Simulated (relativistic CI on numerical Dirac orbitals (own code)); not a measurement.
Line list: Electric-dipole lines, Ts LXI

Method of calculation: Dirac-Coulomb-Breit CI, orbitals from a KLI potential per configuration, model QED, unscaled Slater integrals (own radial code, finite nucleus).

Configurations in the expansion (outside the closed core [Ar] 3d10): 4s²4p⁶4d¹⁰4f¹¹, 4s²4p⁶4d⁹4f¹², 4s²4p⁶4d⁸4f¹³, 4s²4p⁶4d¹⁰4f¹⁰5s, 4s²4p⁶4d¹⁰4f⁹5s², 4s²4p⁵4d¹⁰4f¹², 4s²4p⁶4d¹⁰4f¹⁰5p, 4s²4p⁶4d⁹4f¹⁰5s², 4s²4p⁴4d¹⁰4f¹³, 4s4p⁶4d¹⁰4f¹², 4s²4p⁵4d⁹4f¹³, 4p⁶4d¹⁰4f¹³, 4s4p⁶4d⁹4f¹³, 4s4p⁵4d¹⁰4f¹³, 4s4p⁶4d¹⁰4f¹¹5s, 4p⁶4d¹⁰4f¹²5s. Levels of other configurations are missing.

```tsv
λ vac (Å)	Lower	Upper	A (s⁻¹)	gf	Branching (%)
21.200	4s²4p⁶4d¹⁰4f¹¹ ⁴I°15/2 [1]	4s²4p⁶4d⁹4f¹² ⁴H13/2 [87]	9.24e+12	8.72e+00	95.3
21.279	4s²4p⁶4d¹⁰4f¹¹ ⁴I°13/2 [7]	4s²4p⁶4d⁹4f¹² ²I13/2 [168]	9.44e+11	8.97e-01	13.7
21.284	4s²4p⁶4d¹⁰4f¹¹ ²H°11/2 [3]	4s²4p⁶4d⁹4f¹² ²G9/2 [104]	7.10e+12	4.82e+00	87.1
21.450	4s²4p⁶4d¹⁰4f¹¹ ²H°9/2 [8]	4s²4p⁶4d⁹4f¹² ²G7/2 [176]	3.13e+12	1.73e+00	48.8
21.465	4s²4p⁶4d¹⁰4f¹¹ ²K°15/2 [11]	4s²4p⁶4d⁹4f¹² ²K15/2 [182]	8.71e+11	9.62e-01	15.4
21.501	4s²4p⁶4d¹⁰4f¹¹ ⁴I°13/2 [7]	4s²4p⁶4d⁹4f¹² ⁴H11/2 [159]	5.01e+12	4.17e+00	73.7
21.502	4s²4p⁶4d¹⁰4f¹¹ ⁴G°9/2 [13]	4s²4p⁶4d⁹4f¹² ⁴F7/2 [195]	4.39e+12	2.43e+00	67.9
21.525	4s²4p⁶4d¹⁰4f¹¹ ²H°11/2 [9]	4s²4p⁶4d⁹4f¹² ⁴F9/2 [175]	5.01e+12	3.48e+00	70.8
21.532	4s²4p⁶4d¹⁰4f¹¹ ²G°9/2 [2]	4s²4p⁶4d⁹4f¹² ²F7/2 [79]	6.27e+12	3.49e+00	92.1
21.535	4s²4p⁶4d¹⁰4f¹¹ ²F°7/2 [6]	4s²4p⁶4d⁹4f¹² ²D5/2 [119]	6.27e+12	2.62e+00	79.9
21.572	4s²4p⁶4d¹⁰4f¹¹ ⁴F°7/2 [10]	4s²4p⁶4d⁹4f¹² ²F5/2 [171]	3.15e+12	1.32e+00	54.8
21.588	4s²4p⁶4d¹⁰4f¹¹ ²D°5/2 [5]	4s²4p⁶4d⁹4f¹² ²P3/2 [109]	5.36e+12	1.50e+00	72.1
21.613	4s²4p⁶4d¹⁰4f¹¹ ²K°15/2 [11]	4s²4p⁶4d⁹4f¹² ²I13/2 [168]	5.31e+12	5.20e+00	76.9
21.684	4s²4p⁶4d¹⁰4f¹¹ ²D°5/2 [14]	4s²4p⁶4d⁹4f¹² ²P3/2 [177]	3.89e+12	1.10e+00	66.1
21.703	4s²4p⁶4d¹⁰4f¹¹ ²I°13/2 [16]	4s²4p⁶4d⁹4f¹² ²I11/2 [186]	3.26e+12	2.76e+00	59.2
21.795	4s²4p⁶4d¹⁰4f¹¹ ²H°11/2 [9]	4s²4p⁶4d⁹4f¹² ⁴H11/2 [159]	1.17e+12	9.97e-01	17.2
21.813	4s²4p⁶4d¹⁰4f¹¹ ²L°17/2 [18]	4s²4p⁶4d⁹4f¹² ²K15/2 [182]	4.44e+12	5.07e+00	78.5
21.832	4s²4p⁶4d¹⁰4f¹¹ ²G°9/2 [2]	4s²4p⁶4d⁹4f¹² ²G9/2 [69]	4.72e+12	3.38e+00	90.0
21.837	4s²4p⁶4d¹⁰4f¹¹ ²F°7/2 [6]	4s²4p⁶4d⁹4f¹² ²G9/2 [104]	9.58e+11	6.85e-01	11.8
21.925	4s²4p⁶4d¹⁰4f¹¹ ²F°7/2 [6]	4s²4p⁶4d⁹4f¹² ²F7/2 [99]	3.34e+12	1.92e+00	76.7
22.016	4s²4p⁶4d¹⁰4f¹¹ ²P°3/2 [4]	4s²4p⁶4d⁹4f¹² ²P3/2 [68]	3.26e+12	9.47e-01	69.4
22.161	4s²4p⁶4d¹⁰4f¹¹ ²H°11/2 [3]	4s²4p⁶4d⁹4f¹² ²H11/2 [64]	3.79e+12	3.35e+00	94.6
22.212	4s²4p⁶4d¹⁰4f¹¹ ⁴I°15/2 [1]	4s²4p⁶4d⁹4f¹² ⁴I15/2 [60]	3.10e+12	3.67e+00	97.2
22.258	4s²4p⁶4d¹⁰4f¹¹ ²L°17/2 [18]	4s²4p⁶4d⁹4f¹² ²L17/2 [154]	1.23e+12	1.65e+00	94.3
22.394	4s²4p⁶4d¹⁰4f¹¹ ⁴I°13/2 [7]	4s²4p⁶4d⁹4f¹² ²I13/2 [125]	1.09e+12	1.15e+00	77.9
22.403	4s²4p⁶4d¹⁰4f¹¹ ²I°13/2 [16]	4s²4p⁶4d⁹4f¹² ²I13/2 [146]	2.35e+12	2.47e+00	77.6
22.467	4s²4p⁶4d¹⁰4f¹¹ ²H°9/2 [8]	4s²4p⁶4d⁹4f¹² ⁴G9/2 [132]	1.59e+12	1.21e+00	64.6
22.678	4s²4p⁶4d¹⁰4f¹¹ ²P°3/2 [4]	4s²4p⁶4d⁹4f¹² ²D5/2 [59]	1.72e+12	7.94e-01	90.7
22.761	4s²4p⁶4d¹⁰4f¹¹ ²D°5/2 [5]	4s²4p⁶4d⁹4f¹² ²F7/2 [62]	1.33e+12	8.25e-01	94.2
22.863	4s²4p⁶4d¹⁰4f¹¹ ²G°9/2 [2]	4s²4p⁶4d⁹4f¹² ⁴G11/2 [55]	7.56e+11	7.11e-01	82.3
```

Terms are leading LS components. Brackets give the number of a level in order of energy, since labels repeat. The list gives strong lines, with weight on those to low levels, without lines whose two gauges differ by over a factor of 2.5, among the lowest 200 of 2710 levels, so that lines to higher ones, which can be the strongest, are missing. Levels whose partners in the same complex of configurations lie outside the list can be far off, and so can their lines. Rates are taken at the computed energies, electric ones in the length gauge.

At this charge energies of transitions that change n are usually good to better than 1 %, and those within a shell (Δn = 0) to a few per cent.

LS names give the leading component of a level, which can be under half, so a name can repeat, a term be missing and a line seem to break the LS rules.

Cost: the calculation behind this took 1.4 s on one thread (processor not recorded).
